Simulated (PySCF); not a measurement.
**The potential of point charges around `O=CN1BNBNB1`**

Species: `O=CN1BNBNB1`. Coordinates (PBE0-D3(BJ)/def2-SVP, Å) and charges (e) from the PBE0/pcSseg-1 density (PySCF):

```json
{"atom": "O1", "x": "2.832", "y": "-1.411", "z": "-0.298", "Mulliken": "-0.3725", "IAO": "-0.4148", "Hirshfeld": "-0.2396", "ESP-fitted": "-0.4385"}
{"atom": "C2", "x": "2.257", "y": "-0.364", "z": "-0.388", "Mulliken": "+0.4288", "IAO": "+0.3423", "Hirshfeld": "+0.1619", "ESP-fitted": "+0.3241"}
{"atom": "N3", "x": "0.890", "y": "-0.163", "z": "-0.156", "Mulliken": "-0.6553", "IAO": "-0.3325", "Hirshfeld": "-0.1561", "ESP-fitted": "-0.0835"}
{"atom": "B4", "x": "0.030", "y": "-1.279", "z": "0.208", "Mulliken": "+0.3452", "IAO": "+0.2049", "Hirshfeld": "+0.1761", "ESP-fitted": "+0.3378"}
{"atom": "N5", "x": "-1.342", "y": "-0.993", "z": "0.437", "Mulliken": "-0.5312", "IAO": "-0.4454", "Hirshfeld": "-0.2180", "ESP-fitted": "-0.6078"}
{"atom": "B6", "x": "-1.908", "y": "0.312", "z": "0.331", "Mulliken": "+0.3272", "IAO": "+0.1975", "Hirshfeld": "+0.1734", "ESP-fitted": "+0.4060"}
{"atom": "N7", "x": "-1.025", "y": "1.374", "z": "-0.032", "Mulliken": "-0.5332", "IAO": "-0.4469", "Hirshfeld": "-0.2198", "ESP-fitted": "-0.5450"}
{"atom": "B8", "x": "0.356", "y": "1.174", "z": "-0.279", "Mulliken": "+0.3584", "IAO": "+0.1881", "Hirshfeld": "+0.1710", "ESP-fitted": "+0.2043"}
{"atom": "H9", "x": "2.775", "y": "0.582", "z": "-0.671", "Mulliken": "+0.0963", "IAO": "+0.1087", "Hirshfeld": "+0.0493", "ESP-fitted": "+0.0504"}
{"atom": "H10", "x": "0.471", "y": "-2.391", "z": "0.306", "Mulliken": "+0.0620", "IAO": "+0.0249", "Hirshfeld": "-0.0574", "ESP-fitted": "-0.0892"}
{"atom": "H11", "x": "-1.948", "y": "-1.763", "z": "0.691", "Mulliken": "+0.2259", "IAO": "+0.2854", "Hirshfeld": "+0.1398", "ESP-fitted": "+0.3237"}
{"atom": "H12", "x": "-3.081", "y": "0.512", "z": "0.540", "Mulliken": "+0.0139", "IAO": "+0.0011", "Hirshfeld": "-0.0616", "ESP-fitted": "-0.1170"}
{"atom": "H13", "x": "-1.399", "y": "2.311", "z": "-0.114", "Mulliken": "+0.2236", "IAO": "+0.2848", "Hirshfeld": "+0.1399", "ESP-fitted": "+0.3185"}
{"atom": "H14", "x": "1.085", "y": "2.087", "z": "-0.583", "Mulliken": "+0.0109", "IAO": "+0.0019", "Hirshfeld": "-0.0590", "ESP-fitted": "-0.0839"}
```

Points outside the species (Å): A (1.6, 0.1, -4.8); B (-1.8, -3.8, 4.5); C (5.4, -0.5, 0.1); D (4.9, -4.3, 0.4); E (5.3, 1.0, 4.2).

Q: Find the potential V = 14.3996 V·Å × Σ q/r of each set of charges at these points.

A: In volts:

```tsv
point	nearest atom	distance (Å)	Mulliken	IAO	Hirshfeld	ESP-fitted
A	H9	4.32	-0.049	-0.052	-0.012	+0.012
B	H11	4.32	+0.023	+0.051	+0.043	+0.074
C	O1	2.75	-0.277	-0.434	-0.328	-0.500
D	O1	3.62	-0.402	-0.525	-0.349	-0.539
E	H9	5.50	-0.068	-0.095	-0.062	-0.078
```

Q: How far are the other sets from the ESP-fitted one at these points?

A: Root-mean-square difference: IAO 0.043 V, Hirshfeld 0.116 V, Mulliken 0.122 V. The ESP scheme is a least-squares fit of atom-centred charges to the potential on four shells outside the van der Waals surface, with the total charge fixed.

Q: What energy would a point charge of +2 e have at D in the field of the ESP charges, leaving out polarisation?

A: -1.078 eV = -104.0 kJ/mol, an attraction.

One conformer (not necessarily the lowest) at the PBE0-D3(BJ)/def2-SVP geometry, without solvent, vibrations or thermal averaging.

Cost: the PBE0/pcSseg-1 NMR shielding run behind this (14 atoms in its input) needed 45 s on one thread of Intel Xeon at 2.5 GHz, with a peak memory of 0.74 GiB. The host was shared with other jobs.
